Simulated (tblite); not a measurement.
C₆H₇ClNO (doublet state).
Atom-mapped SMILES: `[CH2:1]=[C:2]([CH2:3]/[CH:4]=[CH:5]\[Cl:6])[C:7]([NH:8])=[O:9]` (hydrogens: H10, H11 on C1; H12, H13 on C3; H14 on C4; H15 on C5; H16 on N8)
Bond orders are those of one Lewis drawing.

Computed with GFN2-xTB (tblite), gas phase: L-BFGS steps from a force-field or distance-geometry start until the largest atomic force falls under 0.01 eV/Å.

Step 1: E = -756.9043 eV
```
atom  x, y, z in Å  |  force x, y, z in eV/Å
C1      1.1670    1.5481   -0.1291    0.094   0.453  -0.146
C2      0.8389    0.2772   -0.0008   -0.339  -0.413   0.427
C3     -0.3726   -0.1665    0.8108   -0.252   0.029   0.003
C4     -1.5280   -0.5127   -0.0896    0.073   0.019   0.189
C5     -2.7457    0.0307   -0.1030    0.295  -0.084  -0.144
Cl6    -3.2880    1.3066    0.9091    0.183  -0.007   0.109
C7      1.6625   -0.8271   -0.5889   -0.640   0.197   0.400
N8      2.7287   -0.4753   -1.2526   -0.399  -0.708   0.170
O9      1.3383   -2.0289   -0.4345    0.468   0.670  -0.281
H10     0.5636    2.3397    0.3115    0.230  -0.233  -0.139
H11     2.0403    1.8547   -0.6971   -0.194  -0.155   0.116
H12    -0.1197   -1.0474    1.4180    0.125  -0.060  -0.384
H13    -0.6421    0.6156    1.5221   -0.118   0.161  -0.175
H14    -1.3233   -1.3195   -0.7888   -0.068   0.155   0.092
H15    -3.5209   -0.2771   -0.7910    0.122  -0.102   0.007
H16     3.1933   -1.3091   -1.5943    0.419   0.079  -0.244
```

Step 2: E = -756.9602 eV
```
atom  x, y, z in Å  |  force x, y, z in eV/Å
C1      1.1649    1.5507   -0.1309    0.072  -0.113  -0.107
C2      0.8349    0.2747    0.0085   -0.367   0.182   0.336
C3     -0.3851   -0.1624    0.8133    0.300  -0.216  -0.034
C4     -1.5232   -0.5136   -0.0843   -0.156   0.020   0.023
C5     -2.7378    0.0272   -0.1084    0.058   0.127   0.026
Cl6    -3.2835    1.3075    0.9130    0.217  -0.115   0.006
C7      1.6495   -0.8108   -0.5806   -0.574  -0.145   0.383
N8      2.7143   -0.4989   -1.2459    0.053  -0.018  -0.080
O9      1.3495   -2.0180   -0.4415    0.199   0.201  -0.134
H10     0.5705    2.3328    0.3073    0.007   0.070   0.014
H11     2.0367    1.8513   -0.6950   -0.074  -0.126   0.030
H12    -0.1159   -1.0503    1.4080    0.043   0.021  -0.320
H13    -0.6439    0.6176    1.5150   -0.231   0.325   0.061
H14    -1.3259   -1.3141   -0.7855    0.024   0.016   0.008
H15    -3.5173   -0.2796   -0.7903    0.123  -0.101  -0.017
H16     3.2047   -1.3050   -1.6008    0.308  -0.126  -0.194
```

Step 3: E = -756.9808 eV
```
atom  x, y, z in Å  |  force x, y, z in eV/Å
C1      1.1641    1.5467   -0.1330    0.041   0.274  -0.025
C2      0.8280    0.2796    0.0180   -0.289  -0.147   0.185
C3     -0.3862   -0.1639    0.8143    0.186   0.031   0.081
C4     -1.5233   -0.5141   -0.0817   -0.084  -0.019  -0.037
C5     -2.7336    0.0278   -0.1106   -0.083   0.173   0.059
Cl6    -3.2778    1.3060    0.9149    0.196  -0.099   0.001
C7      1.6348   -0.8037   -0.5709    0.042  -0.098   0.003
N8      2.7084   -0.5101   -1.2441   -0.087   0.119   0.024
O9      1.3573   -2.0119   -0.4466   -0.029  -0.129  -0.003
H10     0.5736    2.3312    0.3058   -0.008   0.107   0.018
H11     2.0343    1.8478   -0.6939   -0.003  -0.134  -0.026
H12    -0.1135   -1.0515    1.3982    0.048  -0.055  -0.182
H13    -0.6486    0.6239    1.5126   -0.210   0.177   0.037
H14    -1.3268   -1.3113   -0.7838    0.044  -0.046  -0.032
H15    -3.5134   -0.2825   -0.7902    0.114  -0.084  -0.022
H16     3.2151   -1.3051   -1.6070    0.122  -0.071  -0.081
```

Step 4: E = -756.9875 eV
```
atom  x, y, z in Å  |  force x, y, z in eV/Å
C1      1.1640    1.5494   -0.1339   -0.098  -0.064   0.061
C2      0.8215    0.2792    0.0238    0.034   0.143  -0.025
C3     -0.3843   -0.1633    0.8163   -0.063   0.089   0.101
C4     -1.5243   -0.5147   -0.0815   -0.049   0.019  -0.004
C5     -2.7337    0.0307   -0.1105    0.006   0.072   0.029
Cl6    -3.2727    1.3041    0.9157    0.154  -0.034   0.040
C7      1.6316   -0.8019   -0.5681    0.030  -0.179   0.004
N8      2.7045   -0.5123   -1.2427    0.056   0.043  -0.065
O9      1.3591   -2.0129   -0.4482   -0.056  -0.092   0.019
H10     0.5746    2.3323    0.3055   -0.025   0.155   0.030
H11     2.0336    1.8446   -0.6940    0.046  -0.114  -0.063
H12    -0.1118   -1.0529    1.3921    0.048  -0.088  -0.097
H13    -0.6534    0.6284    1.5121   -0.171   0.078   0.012
H14    -1.3264   -1.3110   -0.7837    0.039  -0.050  -0.034
H15    -3.5103   -0.2848   -0.7905    0.079  -0.066  -0.030
H16     3.2204   -1.3060   -1.6103   -0.031   0.087   0.021
```

Q: Estimate the geometry and energy of step 5. (The exact step hangs on the optimiser's Hessian estimate; all steps are aligned on step 4, rigid shifts and turns removed.)

A: E = -756.9920 eV, largest force 0.177 eV/Å
```
atom  x, y, z in Å  |  force x, y, z in eV/Å
C1      1.1624    1.5501   -0.1333   -0.061  -0.024   0.044
C2      0.8188    0.2811    0.0263    0.120   0.045  -0.083
C3     -0.3844   -0.1615    0.8190   -0.160   0.063   0.043
C4     -1.5258   -0.5146   -0.0814    0.060  -0.005   0.010
C5     -2.7335    0.0333   -0.1099    0.014  -0.007  -0.026
Cl6    -3.2675    1.3025    0.9168    0.113   0.024   0.076
C7      1.6302   -0.8046   -0.5665    0.081  -0.027  -0.032
N8      2.7037   -0.5126   -1.2433   -0.012   0.023  -0.016
O9      1.3592   -2.0145   -0.4488   -0.081  -0.129   0.039
H10     0.5746    2.3356    0.3059   -0.004   0.133   0.013
H11     2.0340    1.8409   -0.6952    0.009  -0.113  -0.041
H12    -0.1101   -1.0552    1.3873    0.034  -0.061  -0.056
H13    -0.6588    0.6322    1.5121   -0.139   0.024   0.012
H14    -1.3256   -1.3118   -0.7843    0.021  -0.009   0.002
H15    -3.5074   -0.2871   -0.7912    0.060  -0.040  -0.020
H16     3.2225   -1.3049   -1.6115   -0.055   0.103   0.035
```

The energy changes by -0.0045 eV. The first-order estimate −F·Δx gives -0.0060 eV and the mean of the old and new forces, exact on a quadratic surface, -0.0045 eV. The step makes an angle of 39° with the force vector and moves no atom by more than 0.007 Å.

The cost below is that of the whole relaxation. Hardware: one thread of an Arm Neoverse V2, no GPU (shared host). Cost: 0.61 s wall.
